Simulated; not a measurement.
Results of a calculation; reference values are marked as such.
Q: Neutral roentgenium, 111 electrons, occupied as [Rn] 5f14 6d9 7s2 (a chosen configuration; the ground configuration is not known). Level of theory: Dirac Kohn-Sham, LDA (Slater exchange, Perdew-Wang correlation), spin-unpolarised, spherical densities, point nucleus; open shells fill j = l - 1/2 first (a radial shooting solver on a logarithmic mesh with Libxc functionals).

Spin-orbit splittings of the eigenvalues, e(l+1/2) - e(l-1/2), with zeta = 2 splitting/(2l+1) and mean radii in bohr:

shell  occ.  splitting (eV)  zeta (eV)  <r> j=l-1/2  <r> j=l+1/2
2p        6           10340       6896      0.03182      0.04509
3p        6               ?          ?       0.1003       0.1239
3d       10           429.1      171.6       0.1056       0.1121
4p        6           708.7      472.5       0.2283       0.2718
4d       10           114.8      45.92       0.2632       0.2747
4f       14           33.64      9.612       0.2541       0.2595
5p        6           202.1      134.7       0.4691       0.5554
5d       10           28.53      11.41       0.5889       0.6150
5f       14           5.832      1.666       0.7236       0.7415
6p        6           40.59      27.06        1.020        1.263
6d        9           2.843      1.137        1.735        1.904

Estimate the 3p splitting.

A: 2497 eV (zeta = 1665 eV).

The run behind this took 0.31 s (wall time) on one thread (processor not recorded).
